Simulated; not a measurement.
The mean radii <r> (bohr) of the occupied orbitals of an atom or ion are listed with their occupations. Calculated with a radial shooting solver on a logarithmic mesh with Libxc functionals: scalar-relativistic Kohn-Sham, PBE, spin-polarised, spherical densities, finite nucleus; Fermi nuclear charge, rms radius of each element as measured or else 0.836 A^(1/3) + 0.57 fm.

orbital  occ.      <r>
1s down     1  0.01069
1s up       1  0.01069
2s up       1  0.04483
2s down     1  0.04483
2p up       3  0.04412
2p down     3  0.04412
3s up       1   0.1165
3s down     1   0.1165
3p up       3   0.1247
3p down     3   0.1247
3d up       5   0.1146
3d down     5   0.1146
4s up       1   0.2489
4s down     1   0.2489
4p up       3   0.2757
4p down     3   0.2757
4d up       5   0.2847
4d down     5   0.2847
4f up       7   0.2720
4f down     7   0.2720
5s up       1   0.4966
5s down     1   0.4966
5p up       3   0.5696
5p down     3   0.5696
5d up       5   0.6491
5d down     5   0.6488
6s up       1    1.055
6s down     1    1.049
6p up       3    1.338
6p down     3    1.324
5f up       7   0.8336
5f down     7   0.8268
7s up       1    2.828
7s down     1    3.010
6d up       5    2.175

Name the element and its charge. Open shells, if any, are filled with parallel spins first.

Answer. Z = 107, bohrium, charge 0: Bh in [Rn] 5f14 6d5 7s2. The 1s radius gives Z: for a bare nucleus <r> = (2 gamma + 1)/(2Z) with gamma = sqrt(1 - (Z/c)^2), 0.01051 bohr for Z = 107, and screening makes it slightly larger (0.01069 here). The occupations add up to 107, and the charge is Z minus that.

Time and hardware: the run behind this needed 0.36 s of wall time on one thread (processor not recorded).
